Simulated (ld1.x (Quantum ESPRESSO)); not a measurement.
# Hg TM: all-electron and pseudo phase curves

* Element: mercury
* Generator: ld1.x (Quantum ESPRESSO) 7.5
* Type: norm-conserving Troullier–Martins (Kleinman–Bylander form)
* Functional: PW91
* Relativity: scalar-relativistic
* Frozen core: [Kr] 4d10 4f14
* Valence charge: 20
* Reference configuration: 5s2 5p6 5d10 6s2 6p0
* Partial waves: 5p (bound): rc 1.14 bohr; 5d (bound): rc 2.22 bohr; 5s (bound): rc 0.94 bohr
* Local potential: the s channel
* Core correction: Bessel-smoothed model core inside 0.90 bohr

Occupied shells without a wave of their own: 6s. They enter only through the test configuration that unscreens the potential, and ld1.x also counts them in the model core charge.

The phase is arctan(r·u′/u) with u = r·R(r), unwrapped; energies in Ry, scanned from -11 to 5 Ry. A pole is an energy at which the radial function vanishes at the test radius. The pseudo phase is shifted by a multiple of π to meet the all-electron one at the reference energy, and phase errors are pseudo minus all-electron; the curves can meet again beyond the range given. Levels narrower than the energy grid can be missing from the lists of poles. n/a: not evaluated, since a narrow level or a reset projector energy made the automatic matching unsafe.

**Question.** For each channel, where are the poles, and over which energies does the pseudopotential scatter like the atom?

**Answer.**

```json
{"channel": "s", "radius (bohr)": "2.40", "reference energy (Ry)": "-8.69", "poles, all-electron": "2.09", "poles, pseudo": "2.00", "unbroken range about the reference energy with phases within 0.05 rad": "n/a", "phase error 1 Ry above the reference energy (rad)": "n/a"}
{"channel": "p", "radius (bohr)": "2.40", "reference energy (Ry)": "-4.89", "poles, all-electron": "-4.84, 4.14", "poles, pseudo": "-4.84, 4.05", "unbroken range about the reference energy with phases within 0.05 rad": "the whole range", "phase error 1 Ry above the reference energy (rad)": "-0.000"}
{"channel": "d", "radius (bohr)": "2.40", "reference energy (Ry)": "-0.73", "poles, all-electron": "-0.30", "poles, pseudo": "-0.30", "unbroken range about the reference energy with phases within 0.05 rad": "the whole range", "phase error 1 Ry above the reference energy (rad)": "+0.001"}
```

ld1.x takes every shell without a wave as core, so the model core holds the 6s electrons as well and exchange and correlation see them twice. This cancels in the reference configuration, but the file is broken for other ones, and its errors say nothing about a proper core correction.

Phases in the d channel:

```csv
E (Ry),all-electron,pseudo
-11.00,1.445,1.445
-10.76,1.443,1.443
-10.52,1.442,1.442
-10.28,1.440,1.440
-10.04,1.439,1.439
-9.80,1.437,1.437
-9.56,1.435,1.435
-9.32,1.434,1.434
-9.08,1.432,1.432
-8.84,1.430,1.430
-8.60,1.428,1.428
-8.36,1.426,1.426
-8.12,1.424,1.424
-7.88,1.421,1.421
-7.64,1.419,1.419
-7.40,1.417,1.417
-7.16,1.414,1.414
-6.92,1.411,1.411
-6.68,1.408,1.408
-6.44,1.405,1.405
-6.20,1.402,1.402
-5.96,1.398,1.398
-5.72,1.394,1.395
-5.48,1.390,1.390
-5.24,1.386,1.386
-5.00,1.381,1.381
-4.76,1.376,1.376
-4.52,1.371,1.371
-4.28,1.364,1.364
-4.04,1.357,1.357
-3.80,1.350,1.350
-3.56,1.341,1.341
-3.32,1.331,1.331
-3.08,1.319,1.320
-2.84,1.306,1.306
-2.60,1.289,1.289
-2.36,1.268,1.268
-2.12,1.239,1.240
-1.88,1.200,1.200
-1.64,1.137,1.137
-1.40,1.021,1.021
-1.16,0.729,0.729
-0.92,-0.290,-0.290
-0.68,-1.227,-1.226
-0.44,-1.495,-1.495
-0.20,-1.609,-1.609
0.04,-1.677,-1.676
0.28,-1.725,-1.725
0.52,-1.766,-1.765
0.76,-1.804,-1.803
1.00,-1.842,-1.841
1.24,-1.884,-1.882
1.48,-1.932,-1.929
1.72,-1.990,-1.986
1.96,-2.066,-2.060
2.20,-2.168,-2.159
2.44,-2.314,-2.300
2.68,-2.534,-2.509
2.92,-2.859,-2.820
3.16,-3.276,-3.227
3.40,-3.672,-3.628
3.64,-3.961,-3.929
3.88,-4.152,-4.129
4.12,-4.281,-4.264
4.36,-4.371,-4.358
4.60,-4.437,-4.426
4.84,-4.487,-4.478
```

Cost: the calculation behind this needed 2.5 s on one thread (processor not recorded).
